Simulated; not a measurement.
Values are calculated unless marked as measured or tabulated.
Bh III, configuration [Rn] 5f14 6d(up 3.5, down 0.5) 7s(up 0.5, down 0.5) (fractional occupations, a model configuration). Level of theory: scalar-relativistic Kohn-Sham, PBE, spin-polarised, spherical densities, finite nucleus; Fermi nuclear charge, rms radius 5.97 fm (estimated from 0.836 A^(1/3) + 0.57 fm) (a radial shooting solver on a logarithmic mesh with Libxc functionals).

Unscreened Slater integrals over Kohn-Sham orbitals (eV). They are taken over the spin-up orbitals.

| integral | value |
|---|---|
| F0(6d,6d) | 12.553 |
| F2(6d,6d) | 6.6931 |
| F4(6d,6d) | 4.4676 |
| F0(6d,7s) | 10.626 |
| G2(6d,7s) | 3.9722 |
| F0(6d,5f) | 15.712 |
| F2(6d,5f) | 4.6099 |
| F4(6d,5f) | 2.2935 |
| G1(6d,5f) | 1.8015 |
| G3(6d,5f) | 1.5244 |
| G5(6d,5f) | 1.2012 |
| F0(7s,7s) | 9.5973 |
| F0(7s,5f) | 12.167 |
| G3(7s,5f) | 0.59827 |
| F0(5f,5f) | 29.634 |
| F2(5f,5f) | 14.959 |
| F4(5f,5f) | 9.8974 |
| F6(5f,5f) | 7.3228 |

Derived for the open shells (J is the average intra-shell exchange parameter used in DFT+U). 6d: Racah B = F2/49 - 5 F4/441 = 0.08594 eV, C = 35 F4/441 = 0.3546 eV, C/B = 4.13, F4/F2 = 0.667, J = (F2 + F4)/14 = 0.7972 eV.

Cost: the calculation behind this took 0.44 s on one thread (processor not recorded).
